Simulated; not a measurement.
Isoelectronic series with 18 electrons, each ion in its NIST ground configuration. Method: scalar-relativistic Kohn-Sham, r2SCAN, spin-polarised, spherical densities, finite nucleus; meta-GGA in the generalised Kohn-Sham scheme; Fermi nuclear charge, rms radius of each element as measured or else 0.836 A^(1/3) + 0.57 fm; computed with a radial shooting solver on a logarithmic mesh with Libxc functionals. Total energies (hartree) and mean radii <r> (bohr):

ion    configuration  E (hartree)      3p      3s       2p       2s
Ar              [Ar]   -529.40910   1.658   1.413   0.3761   0.4125
Fe8+            [Ar]  -1252.19243  0.7601  0.7476   0.2349   0.2658
Se16+           [Ar]  -2301.18269  0.5044  0.5101   0.1699   0.1944
Mo24+           [Ar]  -3686.05801  0.3777  0.3861   0.1326   0.1522
Sn32+           [Ar]  -5420.63778  0.3014  0.3092   0.1084   0.1242
Ce40+           [Ar]   -7523.2840  0.2501  0.2564  0.09128   0.1041
Dy48+           [Ar]  -10017.8965  0.2131  0.2177  0.07855  0.08887
W56+            [Ar]  -12935.7129  0.1851  0.1879  0.06868  0.07685
Pb64+           [Ar]  -16317.5788  0.1631  0.1640  0.06078  0.06702
Th72+           [Ar]  -20217.4196  0.1453  0.1442  0.05429  0.05875
Cf80+           [Ar]  -24710.5489  0.1305  0.1275  0.04885  0.05160
Sg88+           [Ar]  -29900.2511  0.1181  0.1129  0.04421  0.04528

Run times: 12 timed runs behind this took 0.14 to 0.16 s of wall time each (median 0.15 s), on one thread (processor not recorded).
